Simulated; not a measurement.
Species: the radon ion Rn62+. Configuration: [Ar] 3d6.

Calculated with a radial shooting solver on a logarithmic mesh with Libxc functionals: scalar-relativistic Kohn-Sham, exchange-only LDA, spin-polarised, spherical densities, point nucleus; open shells are filled with parallel spins first (spin-orbit coupling, left out, can overturn this in heavy ions).

Energy parts (hartree):
part                   energy
total             -19797.3799
kinetic            23191.9654
electron-nucleus  -45397.1339
Hartree             2650.6364
exchange            -242.8479

Orbitals (lengths in bohr, moments of r in powers of bohr):
orbital,occ.,eigenvalue (hartree),<r^4>,<1/r>
1s up,1,-3781.091,2.779e-07,109.4
1s down,1,-3781.063,2.779e-07,109.4
2s up,1,-814.8773,0.00003850,25.83
2s down,1,-814.0364,0.00003841,25.85
2p up,3,-714.9645,0.00003280,22.26
2p down,3,-714.2503,0.00003270,22.28
3s up,1,-303.2229,0.001182,9.959
3s down,1,-302.2386,0.001188,9.939
3p up,3,-274.5221,0.001284,8.947
3p down,3,-273.5544,0.001292,8.927
3d up,5,-250.0791,0.0009049,8.365
3d down,1,-248.8936,0.0009136,8.353

The highest occupied level is 3d down at -6772.7 eV. The density falls to 0.001 e/bohr^3 at r = 0.53 bohr. For comparison, the ionisation energy in NIST's Atomic Spectra Database is 6807 eV (theoretical). In exact Kohn-Sham theory the highest level is minus the ionisation energy, but local and semilocal functionals leave it too shallow, through self-interaction and a potential that decays too fast; potentials with the right tail come closer. Spin moment in Bohr magnetons: 4.

Timing: the calculation behind this needed 0.14 s on one thread (processor not recorded).
